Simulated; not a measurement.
Reaction: H2BO (SMILES B[O], doublet) → H2BO (SMILES [BH]O, cis-HBOH, doublet)
Each species at its own B3LYP-D3(BJ)/def2-TZVP minimum.

Property: isomerisation energy (0 K, harmonic B3LYP-D3(BJ) zero-point energies), in kJ/mol. Open shells are spin-unrestricted; no spin-orbit coupling. CBS(X,Y): correlation extrapolated as X^-3, Hartree-Fock from the larger set (Q,5: extrapolated as (X+1)exp(-9√X)). A bracket is a step between two methods taken in the basis named. Functionals run without relativity, which enters their misses. Double hybrids freeze cores in their MP2 part. 'core' is core correlation in cc-pwCVTZ, 'X2C' scalar relativity in cc-pVTZ-DK, both at CCSD(T).

CCSD(T)/CBS(cc-pVQZ,cc-pV5Z) + [CCSDT(Q) - CCSD(T)]/cc-pVTZ + [CCSDTQ - CCSDT(Q)]/cc-pVDZ + core + X2C gives 19.4 kJ/mol.

What does PBE/def2-TZVPD give here, and how do the other levels compare?

PBE gives 38.5 kJ/mol, 19.1 kJ/mol above it. Differences of the others: r2SCAN/def2-TZVPD 13.9; B3LYP/def2-TZVPD 19.4; PBE0/def2-TZVPD 6.9; wB97M-V/def2-TZVPD 11.8; B2PLYP/def2-TZVPD 4.5; CCSD(T)/CBS(cc-pVQZ,cc-pV5Z) + core + X2C -2.8 kJ/mol. Nearer than PBE: r2SCAN/def2-TZVPD, PBE0/def2-TZVPD, wB97M-V/def2-TZVPD, B2PLYP/def2-TZVPD, CCSD(T)/CBS(cc-pVQZ,cc-pV5Z) + core + X2C.
